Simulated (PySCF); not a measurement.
Metal–ligand bonds in Cd(OH)1–Y. Isolated molecules, 0 K electronic values unless said otherwise. One relaxed conformer stands for each flexible species; it need not be the lowest. Multiplicities are imposed; where one is given, others were not computed. Strings in code marks are SMILES.

These are TPSSh-D3(BJ)/def2-TZVP // TPSS-D3(BJ)/def2-SVP run with PySCF values and carry that method's errors. 

| species | HOMO (eV) | LUMO (eV) | mean distance from the central atom to its bonded neighbours (Å) | coordination number | charge on the central atom (Mulliken) (e) |
|---|---|---|---|---|---|
| Y = F ([Cd(OH)(F)]) | [?] | [?] | 1.952 | 2 | 0.95 |
| Y = Br ([Cd(OH)(Br)]) | -7.36 | -2.36 | 2.200 | 2 | 0.80 |
| Y = OH | -7.15 | -1.90 | 1.976 | 2 | 0.85 |
| Y = CH3 | -6.67 | -0.94 | 2.047 | 2 | [?] |
| Y = N(CH3)2 ([Cd(OH)(N(CH3)2)]) | -5.11 | -1.41 | 1.997 | [?] | [?] |
| Y = SH ([Cd(OH)(SH)]) | -6.68 | [?] | 2.166 | [?] | 0.73 |

Problem. Complete the blanks.

Solution. 
- Y = F ([Cd(OH)(F)]), HOMO (eV): -7.54
- Y = F ([Cd(OH)(F)]), LUMO (eV): -2.33
- Y = CH3, charge on the central atom (Mulliken) (e): 0.71
- Y = N(CH3)2 ([Cd(OH)(N(CH3)2)]), coordination number: 2
- Y = N(CH3)2 ([Cd(OH)(N(CH3)2)]), charge on the central atom (Mulliken) (e): 0.72
- Y = SH ([Cd(OH)(SH)]), LUMO (eV): -1.88
- Y = SH ([Cd(OH)(SH)]), coordination number: 2
